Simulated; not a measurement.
Question: Coulomb parameter of the 5d shell of the osmium ion Os+ in the model configuration [Xe] 4f14 5d5 6s1 6p1, as a second difference U = [E(n + 0.25) + E(n - 0.25) - 2 E(n)] / (0.25)^2 with all orbitals relaxed. "Bare": the charge of the atom changes with n. "Screened": the 6p shell takes up the change at fixed total charge, which measures U(5d,5d) + U(6p,6p) - 2 U(5d,6p). Calculated with a radial shooting solver on a logarithmic mesh with Libxc functionals: scalar-relativistic Kohn-Sham, PBE, spin-unpolarised, spherical densities, finite nucleus; Fermi nuclear charge, rms radius 5.4126 fm. Estimate both.

Answer: U(bare) = 10.616 eV, U(screened by 6p) = 2.149 eV, against the Slater integral F0(5d,5d) = 14.696 eV with frozen orbitals.

Timing: 5 timed runs behind this took 0.16 s of wall time each, on one thread (processor not recorded).
